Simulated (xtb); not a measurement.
xtb input (GFN1-xTB):

```bash
xtb mol.xyz --gfn 1 --sp --chrg 1 --uhf 0
```
mol.xyz:
```
5

C     -1.04934839    -0.01000115    -0.04078540
Si     0.75946497     0.00723832     0.02951840
H     -1.40732725    -0.61205719    -0.89091039
H     -1.45130815     1.00896482    -0.15684383
H     -1.47778377    -0.43823725     0.87920906
```

Output:

```
-----------------------------------------------------------
     |                   =====================                   |
     |                           x T B                           |
     |                   =====================                   |
     |                         S. Grimme                         |
     |          Mulliken Center for Theoretical Chemistry        |
     |                    University of Bonn                     |
      -----------------------------------------------------------

   xtb is free software: you can redistribute it and/or modify it under
   the terms of the GNU Lesser General Public License as published by
   the Free Software Foundation, either version 3 of the License, or
   (at your option) any later version.

   xtb is distributed in the hope that it will be useful,
   but WITHOUT ANY WARRANTY; without even the implied warranty of
   MERCHANTABILITY or FITNESS FOR A PARTICULAR PURPOSE.  See the
   GNU Lesser General Public License for more details.

   Cite this work as:
   * C. Bannwarth, E. Caldeweyher, S. Ehlert, A. Hansen, P. Pracht,
     J. Seibert, S. Spicher, S. Grimme, WIREs Comput. Mol. Sci., 2020, 11,
     e01493. DOI: 10.1002/wcms.1493

   for GFN2-xTB:
   * C. Bannwarth, S. Ehlert and S. Grimme., J. Chem. Theory Comput., 2019,
     15, 1652-1671. DOI: 10.1021/acs.jctc.8b01176
   for GFN1-xTB:
   * S. Grimme, C. Bannwarth, P. Shushkov, J. Chem. Theory Comput., 2017,
     13, 1989-2009. DOI: 10.1021/acs.jctc.7b00118
   for GFN0-xTB:
   * P. Pracht, E. Caldeweyher, S. Ehlert, S. Grimme, ChemRxiv, 2019, preprint.
     DOI: 10.26434/chemrxiv.8326202.v1
   for GFN-FF:
   * S. Spicher and S. Grimme, Angew. Chem. Int. Ed., 2020, 59, 15665-15673.
     DOI: 10.1002/anie.202004239

   for ALPB and GBSA implicit solvation:
   * S. Ehlert, M. Stahn, S. Spicher, S. Grimme, J. Chem. Theory Comput.,
     2021, 17, 4250-4261. DOI: 10.1021/acs.jctc.1c00471

   for ddCOSMO and CPCM-X implicit solvation:
   * M. Stahn, S. Ehlert, S. Grimme, J. Phys. Chem. A,
     2023, XX, XXXX-XXXX. DOI: 10.1021/acs.jpca.3c04382

   for DFT-D4:
   * E. Caldeweyher, C. Bannwarth and S. Grimme, J. Chem. Phys., 2017,
     147, 034112. DOI: 10.1063/1.4993215
   * E. Caldeweyher, S. Ehlert, A. Hansen, H. Neugebauer, S. Spicher,
     C. Bannwarth and S. Grimme, J. Chem. Phys., 2019, 150, 154122.
     DOI: 10.1063/1.5090222
   * E. Caldeweyher, J.-M. Mewes, S. Ehlert and S. Grimme, Phys. Chem. Chem. Phys.
     2020, 22, 8499-8512. DOI: 10.1039/D0CP00502A

   for sTDA-xTB:
   * S. Grimme and C. Bannwarth, J. Chem. Phys., 2016, 145, 054103.
     DOI: 10.1063/1.4959605

   in the mass-spec context:
   * V. Asgeirsson, C. Bauer and S. Grimme, Chem. Sci., 2017, 8, 4879.
     DOI: 10.1039/c7sc00601b
   * J. Koopman and S. Grimme, ACS Omega 2019, 4, 12, 15120-15133.
     DOI: 10.1021/acsomega.9b02011

   for metadynamics refer to:
   * S. Grimme, J. Chem. Theory Comput., 2019, 155, 2847-2862
     DOI: 10.1021/acs.jctc.9b00143

   for SPH calculations refer to:
   * S. Spicher and S. Grimme, J. Chem. Theory Comput., 2021, 17, 1701-1714
     DOI: 10.1021/acs.jctc.0c01306

   for ONIOM refer to:
   * C. Plett, A. Katbashev, S. Ehlert, S. Grimme, M. Bursch,
     Phys. Chem. Chem. Phys., 2023, 25, 17860-17868. DOI: 10.1039/D3CP02178E

   for DIPRO refer to:
   * J. Kohn, N. Gildemeister, S. Grimme, D. Fazzi, A. Hansen,
     J. Chem. Phys., 2023, just accepted.

   for PTB refer to:
   * S. Grimme, M. Mueller, A. Hansen, J. Chem. Phys., 2023, 158, 124111.
     DOI: 10.1063/5.0137838

   with help from (in alphabetical order)
   P. Atkinson, C. Bannwarth, F. Bohle, G. Brandenburg, E. Caldeweyher
   M. Checinski, S. Dohm, S. Ehlert, S. Ehrlich, I. Gerasimov, C. Hölzer
   A. Katbashev, J. Kohn, J. Koopman, C. Lavigne, S. Lehtola, F. März, M. Müller,
   F. Musil, H. Neugebauer, J. Pisarek, C. Plett, P. Pracht, F. Pultar,
   J. Seibert, P. Shushkov, S. Spicher, M. Stahn, M. Steiner, T. Strunk,
   J. Stückrath, T. Rose, and J. Unsleber

   ID    Z sym.   atoms
    1    6 C      1
    2   14 Si     2
    3    1 H      3-5

           -------------------------------------------------
          |                Calculation Setup                |
           -------------------------------------------------

           -------------------------------------------------
          |                 G F N 1 - x T B                 |
           -------------------------------------------------

        Reference                      10.1021/acs.jctc.7b00118
      * Hamiltonian:
        H0-scaling (s, p, d)           1.850000    2.250000    2.000000
        zeta-weighting                 0.000000
      * Dispersion:
        s8                             2.400000
        a1                             0.630000
        a2                             5.000000
        s9                             0.000000
      * Repulsion:
        kExp                           1.500000
        rExp                           1.000000
      * Coulomb:
        alpha                          2.000000
        third order                    atomic
        anisotropic                    false
      * Halogen bond correction:
        rad-scale                      1.300000
        damping                        0.440000

          ...................................................
          :                      SETUP                      :
          :.................................................:
          :  # basis functions                  20          :
          :  # atomic orbitals                  19          :
          :  # shells                           11          :
          :  # electrons                        10          :
          :  # halogen bonds                     0          :
          :  max. iterations                   250          :
          :  Hamiltonian                  GFN1-xTB          :
          :  restarted?                      false          :
          :  GBSA solvation                  false          :
          :  PC potential                    false          :
          :  electronic temp.          300.0000000     K    :
          :  accuracy                    1.0000000          :
          :  -> integral cutoff          0.2500000E+02      :
          :  -> integral neglect         0.1000000E-07      :
          :  -> SCF convergence          0.1000000E-05 Eh   :
          :  -> wf. convergence          0.2000000E-04 e    :
          :  Broyden damping             0.4000000          :
          :  net charge                          1          :
          :  unpaired electrons                  0          :
          ...................................................

 iter      E             dE          RMSdq      gap      omega  full diag
   1     -5.0708793 -0.507088E+01  0.857E+00    4.31       0.0  T
   2     -5.1001970 -0.293177E-01  0.439E+00    3.23       1.0  T
   3     -5.0996942  0.502809E-03  0.134E+00    3.41       1.0  T
   4     -5.1021643 -0.247015E-02  0.273E-01    3.14       1.0  T
   5     -5.1019853  0.179058E-03  0.221E-01    3.27       1.0  T
   6     -5.1022495 -0.264265E-03  0.906E-02    3.17       1.0  T
   7     -5.1023066 -0.570915E-04  0.490E-03    3.20       9.1  T
   8     -5.1023068 -0.157876E-06  0.470E-04    3.20      95.1  T
   9     -5.1023068 -0.160377E-08  0.820E-05    3.20     545.2  T
  10     -5.1023068 -0.453326E-10  0.351E-07    3.20  100000.0  T

   *** convergence criteria satisfied after 10 iterations ***

         #    Occupation            Energy/Eh            Energy/eV
      -------------------------------------------------------------
         1        2.0000           -0.8616102             -23.4456
         2        2.0000           -0.7900827             -21.4992
         3        2.0000           -0.7242949             -19.7091
         4        2.0000           -0.7242949             -19.7091
         5        2.0000           -0.6340680             -17.2539 (HOMO)
         6                         -0.5165702             -14.0566 (LUMO)
         7                         -0.5165702             -14.0566
         8                         -0.4311587             -11.7324
         9                         -0.3825547             -10.4098
        10                         -0.3825547             -10.4098
       ...                                ...                  ...
        19                          0.5193925              14.1334
      -------------------------------------------------------------
                  HL-Gap            0.1174978 Eh            3.1973 eV
             Fermi-level           -0.5753191 Eh          -15.6552 eV

 SCC (total)                   0 d,  0 h,  0 min,  0.005 sec
 SCC setup                      ...        0 min,  0.000 sec (  2.683%)
 Dispersion                     ...        0 min,  0.000 sec (  1.232%)
 classical contributions        ...        0 min,  0.000 sec (  0.602%)
 integral evaluation            ...        0 min,  0.001 sec ( 23.853%)
 iterations                     ...        0 min,  0.002 sec ( 33.632%)
 molecular gradient             ...        0 min,  0.002 sec ( 32.812%)
 printout                       ...        0 min,  0.000 sec (  4.699%)

         :::::::::::::::::::::::::::::::::::::::::::::::::::::
         ::                     SUMMARY                     ::
         :::::::::::::::::::::::::::::::::::::::::::::::::::::
         :: total energy              -5.037387260155 Eh    ::
         :: gradient norm              0.039125165035 Eh/a0 ::
         :: HOMO-LUMO gap              3.197278569097 eV    ::
         ::.................................................::
         :: SCC energy                -5.102306798714 Eh    ::
         :: -> electrostatic           0.102833435004 Eh    ::
         :: repulsion energy           0.065904901748 Eh    ::
         :: dispersion energy         -0.000985363189 Eh    ::
         :: halogen bond corr.         0.000000000000 Eh    ::
         :: add. restraining           0.000000000000 Eh    ::
         :: total charge               1.000000000000 e     ::
         :::::::::::::::::::::::::::::::::::::::::::::::::::::

           -------------------------------------------------
          |                Property Printout                |
           -------------------------------------------------

    * Orbital Energies and Occupations

         #    Occupation            Energy/Eh            Energy/eV
      -------------------------------------------------------------
         1        2.0000           -0.8616102             -23.4456
         2        2.0000           -0.7900827             -21.4992
         3        2.0000           -0.7242949             -19.7091
         4        2.0000           -0.7242949             -19.7091
         5        2.0000           -0.6340680             -17.2539 (HOMO)
         6                         -0.5165702             -14.0566 (LUMO)
         7                         -0.5165702             -14.0566
         8                         -0.4311587             -11.7324
         9                         -0.3825547             -10.4098
        10                         -0.3825547             -10.4098
        11                         -0.3208138              -8.7298
        12                         -0.3208138              -8.7298
        13                         -0.2954444              -8.0395
        14                         -0.2143505              -5.8328
        15                         -0.2143505              -5.8328
        16                          0.0678363               1.8459
       ...                                ...                  ...
        19                          0.5193925              14.1334
      -------------------------------------------------------------
                  HL-Gap            0.1174978 Eh            3.1973 eV
Note: The following floating-point exceptions are signalling: IEEE_DENORMAL
normal termination of xtb
             Fermi-level           -0.5753191 Eh          -15.6552 eV

  Mulliken/CM5 charges         n(s)   n(p)   n(d)
     1C    -0.16948 -0.26688   1.023  3.147  0.000
     2Si    0.77968  0.71499   1.884  1.015  0.322
     3H     0.12993  0.18396   0.870  0.000  0.000
     4H     0.12993  0.18396   0.870  0.000  0.000
     5H     0.12993  0.18396   0.870  0.000  0.000

Wiberg/Mayer (AO) data.
largest (>0.10) Wiberg bond orders for each atom

 ---------------------------------------------------------------------------
     #   Z sym  total        # sym  WBO       # sym  WBO       # sym  WBO
 ---------------------------------------------------------------------------
     1   6 C    3.966 --     2 Si   1.361     5 H    0.868     3 H    0.868
                             4 H    0.868
     2  14 Si   1.688 --     1 C    1.361     4 H    0.109     3 H    0.109
                             5 H    0.109
     3   1 H    0.980 --     1 C    0.868     2 Si   0.109
     4   1 H    0.980 --     1 C    0.868     2 Si   0.109
     5   1 H    0.980 --     1 C    0.868     2 Si   0.109
 ---------------------------------------------------------------------------

Topologies differ in total number of bonds
Writing topology from bond orders to xtbtopo.mol

 dipole moment from electron density (au)
     X       Y       Z
   0.7053   0.0067   0.0274  total (Debye):    1.794

           -------------------------------------------------
          | TOTAL ENERGY               -5.037387260155 Eh   |
          | GRADIENT NORM               0.039125165035 Eh/α |
          | HOMO-LUMO GAP               3.197278569097 eV   |
           -------------------------------------------------

------------------------------------------------------------------------
------------------------------------------------------------------------
 total:
 SCF:
```
